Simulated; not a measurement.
Reactions of `CC[SiH](F)S`.

Gas-phase electronic energies from the program, PBE0-D4/def2-TZVP geometries. CCSD(T)/CBS is the MP2 limit (def2-TZVPP, def2-QZVPP) plus CCSD(T) − MP2 in def2-TZVPP, frozen cores. This one scheme is used for every species. Each species was taken in one conformer, which may not be the lowest. Close contacts that the SMILES don't draw, and that count in the energies: S···Al 2.51 Å in `CC[SiH]([AlH2])S`.

Order these by ΔE at CCSD(T)/CBS, lowest first. (Best estimate.)
A. `CC[SiH](F)S` + CH₃OH → `CO[SiH](F)S` + ethane
B. `CC[SiH](F)S` + `[AlH3]` → `CC[SiH]([AlH2])S` + H–F
C. `CC[SiH](F)S` + H₂ → `CC[SiH2]F` + H₂S
D. `CC[SiH](F)S` + `[AlH3]` → `CC[SiH](F)[AlH2]` + H₂S
E. `CC[SiH](F)S` → `CS[SiH2]CF`
F. `CC[SiH](F)S` + fluoromethane → `FC[SiH](F)S` + ethane
G. `CC[SiH](F)S` → `CCS` + `F[SiH]`
H. `CC[SiH](F)S` → ethane + `F[Si]S`

A (-1.14 eV), F (+0.19 eV), C (+0.52 eV), D (+0.83 eV), B (+1.32 eV), H (+1.54 eV), E (+2.76 eV), G (+3.32 eV).

Largest T1 diagnostic: 0.015, for `F[Si]S`.

Wall-clock times of runs on species here: MP2/def2-QZVPP single point (7 runs), 9.5 to 49 s each. They ran on 4 threads of various Arm Neoverse and Intel Xeon processors. Shared hosts; development build.
